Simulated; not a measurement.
Question: Charge is removed step by step from the 6d up level of Db+, starting from [Rn] 5f14 6d(up 2, down 0) 7s2. Method: scalar-relativistic Kohn-Sham, PBE, spin-polarised, spherical densities, finite nucleus; Fermi nuclear charge, rms radius 5.96 fm (estimated from 0.836 A^(1/3) + 0.57 fm); computed with a radial shooting solver on a logarithmic mesh with Libxc functionals. At the starting occupation the eigenvalue is -11.150 eV. Estimate the energy to remove one whole electron from this level, the eigenvalue at the end, and how far E(n) bends from a straight line.

Answer: Delta-SCF 15.556 eV; final eigenvalue -20.151 eV; the deviation from the straight line is -1.125 eV at 0.5 electron removed, the largest on the grid computed. Slater's transition state (half an electron removed) gives 15.515 eV. Integrating minus the eigenvalue over the occupation (Janak's theorem) gives 15.560 eV. In this scalar-relativistic scheme the density is built from large components alone, so the theorem holds only approximately. The mean slope of the eigenvalue, de/dn, is 9.00 eV per electron.

Run times: 9 timed runs behind this took 0.38 to 0.42 s of wall time each (median 0.39 s), on one thread (processor not recorded).
